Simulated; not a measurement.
Start from `[SH][Al]([SH])[Br]` and change one atom or group to get `C[O][Al]([SH])[Br]`.

PBE0-D4/def2-TZVP geometries, multiplicity 1. Each molecule was computed in one conformer, which needn't be the lowest.

Scalar relativity is left out up to krypton.

```json
{"property": "LUMO energy (PBE0/def2-TZVPP) / eV", "`[SH][Al]([SH])[Br]`": "-0.90"}
{"property": "size of the dipole moment (B3LYP/def2-TZVPP) / D", "`[SH][Al]([SH])[Br]`": "1.95"}
{"property": "HOMO–LUMO gap (PBE0/def2-TZVPP) / eV", "`[SH][Al]([SH])[Br]`": "7.04"}
{"property": "HOMO energy (B3LYP/def2-TZVPP) / eV", "`[SH][Al]([SH])[Br]`": "-7.67"}
{"property": "ideal-gas entropy at 298 K and 1 bar (rigid rotor, harmonic PBE0-D4/def2-TZVP) / J/(mol·K)", "`[SH][Al]([SH])[Br]`": "358"}
{"property": "HOMO–LUMO gap (ωB97M-V/def2-TZVPP) / eV", "`[SH][Al]([SH])[Br]`": "10.89"}
```

**Question.** What does the change do to each property? (Best estimate.)

**Answer.** The calculation gave: 
| property | `C[O][Al]([SH])[Br]` | shift |
| --- | --- | --- |
| LUMO energy (PBE0/def2-TZVPP) / eV | -0.72 | 0.18 |
| size of the dipole moment (B3LYP/def2-TZVPP) / D | 1.83 | -0.12 |
| HOMO–LUMO gap (PBE0/def2-TZVPP) / eV | 7.17 | 0.13 |
| HOMO energy (B3LYP/def2-TZVPP) / eV | -7.61 | 0.06 |
| ideal-gas entropy at 298 K and 1 bar (rigid rotor, harmonic PBE0-D4/def2-TZVP) / J/(mol·K) | 391 | 33 |
| HOMO–LUMO gap (ωB97M-V/def2-TZVPP) / eV | 11.02 | 0.13 |

With PBE0 the HOMO rises by 0.06 eV and the LUMO rises by 0.18 eV, so the gap widens by about 0.12 eV. PBE moves the HOMO by 0.10 eV and ωB97M-V by 0.03 eV. The zero-point energy changes by 85.9 kJ/mol with +9 modes. Dipoles are sizes alone; their direction can turn.

B3LYP here is the variant with VWN-RPA as its local correlation; programs differ in this.

Spin–orbit coupling is left out; it splits and shifts lone-pair levels of the heavy atoms by tenths of an eV.

Positive LUMOs are unbound, so they and the gaps depend on the basis.

Wall-clock times of runs on species here (6 to 9 atoms): PBE0-D4/def2-TZVPP single point (2 runs), 3.2 to 4.6 s each; B97M-V/def2-TZVPP single point (2 runs), 10 to 13 s each; wB97M-V/def2-TZVPP single point (2 runs), 12 to 17 s each; PBE0-D4/def2-TZVP relaxation (2 runs), 26 to 45 s each; PBE0-D4/def2-TZVP vibrational analysis (2 runs), 2.3 to 2.5 min each. They ran on 2 to 4 threads (processor not recorded). The program was a development build.
